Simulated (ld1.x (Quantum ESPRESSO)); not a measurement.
**niobium: PAW pseudisation with PBE, scalar-relativistic reference atom.**

| Property | Result |
| --- | --- |
| Element | Nb (Z = 41) |
| Generator | ld1.x (Quantum ESPRESSO) 7.5 |
| Type | PAW |
| Functional | PBE |
| Relativity | scalar-relativistic |
| Frozen core | [Ar] 3d10 |
| Valence charge | 13 |
| Reference configuration | 4s2 4p6 4d4 5s0 5p0 (charge +1) |
| Partial waves | 4s (bound): rcut 1.75, rcutus 2.10 bohr; 5s (bound, empty): rcut 1.75, rcutus 2.10 bohr; 4p (bound): rcut 1.90, rcutus 2.40 bohr; 5p (bound, empty): rcut 1.90, rcutus 2.40 bohr; 4d (bound): rcut 2.90, rcutus 3.10 bohr; 4d channel at -0.1 Ry: rcut 2.90, rcutus 3.10 bohr |
| Local potential | all-electron potential smoothed inside 3.00 bohr (lloc = -1) |
| Core correction | Bessel-smoothed model core inside 1.60 bohr |
| Augmentation charge | BESSEL, radius 1.85 bohr |

**Question.** Estimate the cutoffs (Ry, on a coarse ladder) from which the occupation-weighted sum of valence levels, in a spherical-Bessel basis at the reference potential, stays within 10 and 1 mRy of its value at 400 Ry.

**Answer.** 15 Ry and 25 Ry.

**Question.** What does a ghost test show?

**Answer.** No extra level below or beside the all-electron valence levels (s, p, d, f tested).

**Question.** Is the overlap operator S = 1 + Σ q|β⟩⟨β| positive definite (Bessel basis up to 400 Ry)?

**Answer.** Yes: its lowest eigenvalue is 0.09 (p channel).

Its largest configuration-test error is +3.0 meV (4s2 4p6 4d4 5s1 5p0). Test run stopped at test 5 of 7 (negative rho), 3 before it not solved. Not counted: 4s2 4p6 4d3 5s0 5p0 (solver errors, printed error -1012 eV); 4s2 4p6 4d2 5s0 5p0 (solver errors, printed error -883 eV); 4s2 4p6 4d5 5s0 5p0 (solver errors, printed error -1276 eV).

The calculation behind this needed 3.2 s of wall time on one thread (processor not recorded).
